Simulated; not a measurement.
Start from `C#CC` and change one atom or group to get `CC#C[SiH3]`.

PBE0-D4/def2-TZVP geometries, multiplicity 1.

```tsv
property	`C#CC`
HOMO–LUMO gap (PBE0/def2-TZVPP) / eV	9.02
HOMO energy (PBE/def2-TZVPP) / eV	-6.49
HOMO–LUMO gap (ωB97M-V/def2-TZVPP) / eV	12.86
size of the dipole moment (B3LYP/def2-TZVPP) / D	0.83
size of the dipole moment (ωB97M-V/def2-TZVPP) / D	0.81
HOMO–LUMO gap (PBE/def2-TZVPP) / eV	6.75
```

Problem. What does the change do to each property? (An estimate is asked.)

Solution. The calculation gave: 
```
                                          property  `CC#C[SiH3]`  shift
              HOMO–LUMO gap (PBE0/def2-TZVPP) / eV          7.97  -1.05
                 HOMO energy (PBE/def2-TZVPP) / eV         -6.54  -0.05
           HOMO–LUMO gap (ωB97M-V/def2-TZVPP) / eV         12.16  -0.70
  size of the dipole moment (B3LYP/def2-TZVPP) / D          1.63   0.80
size of the dipole moment (ωB97M-V/def2-TZVPP) / D          1.64   0.83
               HOMO–LUMO gap (PBE/def2-TZVPP) / eV          5.85  -0.90
```

Dipoles are sizes alone; their direction can turn.

B3LYP here is the variant with VWN-RPA as its local correlation; programs differ in this.

Positive LUMOs are unbound, so they and the gaps depend on the basis.

Wall-clock times of runs on species here (7 to 10 atoms): PBE0-D4/def2-TZVPP single point (2 runs), 0.75 to 3.3 s each; B97M-V/def2-TZVPP single point (2 runs), 2.2 to 12 s each; PBE0-D4/def2-TZVP relaxation (2 runs), 4.9 to 24 s each; PBE0-D4/def2-TZVP vibrational analysis (2 runs), 21 s to 2.7 min each. They ran on 2 to 4 threads of Arm Neoverse V1. The hosts were shared, and the program was a development build.
